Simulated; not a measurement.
Calculated with an electronic-structure code (gas phase, PBE0-D4/def2-TZVP geometries, no zero-point term in ΔE). CCSD(T)/CBS adds triple-zeta CCSD(T) − MP2 to the extrapolated MP2 energy (def2 sets, frozen cores). DFT in def2-TZVPP. One conformer a species, not always the lowest.

Consider the formal exchange of groups at a C–O bond: `COB(OC)OC` + `B[SiH2][SiH3]` → `B[SiH](C)[SiH3]` + `COB(O)OC`.

`COB(OC)OC`:

Z-matrix (Å, degrees):
```
C
O 1 1.412
H 1 1.090 2 107.6
H 1 1.093 2 111.3 3 119.5
H 1 1.093 2 111.3 3 -119.6
B 2 1.363 1 120.2 3 179.8
O 6 1.363 2 120.0 1 0.0
O 6 1.363 2 120.0 1 -180.0
C 7 1.412 6 120.2 2 -180.0
C 8 1.412 6 120.2 2 -0.0
H 9 1.093 7 111.3 6 60.5
H 9 1.093 7 111.3 6 -60.4
H 9 1.090 7 107.6 6 -179.9
H 10 1.093 8 111.3 6 60.3
H 10 1.093 8 111.3 6 -60.6
H 10 1.090 8 107.6 6 179.9
```

`B[SiH2][SiH3]`:

Z-matrix (Å, degrees):
```
Si
Si 1 2.356
B 1 1.988 2 102.8
H 1 1.490 2 107.3 3 -121.5
H 1 1.490 2 107.3 3 121.4
H 2 1.488 1 110.0 3 -178.7
H 2 1.487 1 110.4 3 61.4
H 2 1.487 1 110.5 3 -58.7
H 3 1.195 1 120.8 2 87.2
H 3 1.195 1 120.9 2 -87.0
```

`B[SiH](C)[SiH3]`:

Cartesian coordinates in Å:
```
B -0.982 0.672 -1.665
Si -0.650 0.054 0.193
C 0.084 1.307 1.390
Si 0.924 -1.656 -0.215
H -1.734 0.080 -2.382
H -0.354 1.572 -2.145
H -1.828 -0.627 0.807
H 0.369 0.833 2.331
H -0.638 2.096 1.613
H 0.972 1.773 0.957
H 0.355 -2.724 -1.080
H 2.140 -1.112 -0.881
H 1.343 -2.267 1.078
```

`COB(O)OC`:

```xyz
13

C    -0.460    1.713   -1.172
O    -0.203    0.801   -0.124
B     0.121   -0.490   -0.407
O     0.213   -0.907   -1.707
O     0.353   -1.386    0.594
C     0.290   -1.010    1.953
H    -1.307    1.386   -1.782
H    -0.696    2.676   -0.719
H     0.411    1.825   -1.822
H     0.447   -1.836   -1.761
H    -0.165   -1.829    2.513
H    -0.302   -0.103    2.093
H     1.298   -0.838    2.340
```

CCSD(T)/CBS gives -0.94 eV.

Task: Another level gave -0.86 eV. Which?
A. BLYP-D4/def2-TZVPP
B. PBE/def2-TZVPP
C. RPA@PBE/def2-TZVPP
D. MP2/def2-TZVPP

Result: A. BLYP-D4 -0.86, RPA@PBE/def2-TZVPP -0.81, PBE -0.93, MP2/def2-TZVPP -0.99 eV.

Largest T1 diagnostic among the species: 0.014.

At CCSD(T), def2-SVP lies +0.20 eV from the extrapolated value and def2-TZVPP +0.03 eV. Leaving LDA and LC-ωPBE aside and taking each functional with its dispersion term where it has one, the values, not all of them listed here, spread over 0.10 eV, from PBE-QIDH to CAM-B3LYP-D4. In def2-TZVPP, CCSD(T) changes the Hartree–Fock value by −0.14 eV (the triples alone add −0.01 eV) and MP2 changes it by −0.23 eV.

CCSD(T)/CBS has its own doubt, a few kJ/mol and more with outer-core shells, so smaller differences from it don't rank the levels.

Wall times of runs on species here (10 to 16 atoms): BLYP-D4/def2-TZVPP single point (4 runs), 1.2 to 4.8 s each on 2 to 4 threads, plus one NVIDIA H100 GPU for one of the runs; CCSD(T)/def2-SVP single point (4 runs), 2.2 to 8.5 s each on 2 to 4 threads, plus one NVIDIA H100 GPU for one of the runs; B3LYP-D4/def2-TZVPP single point (4 runs), 2.7 to 7 s each on 2 to 4 threads, plus one NVIDIA H100 GPU for one of the runs; PBE0-D4/def2-TZVP vibrational analysis (4 runs), 1.9 to 3.2 min each on 2 to 4 threads, plus one NVIDIA H100 GPU for one of the runs. They ran on various AMD EPYC, Arm Neoverse and Intel Xeon processors. The hosts and some GPUs were shared with other jobs. The program was a development build.
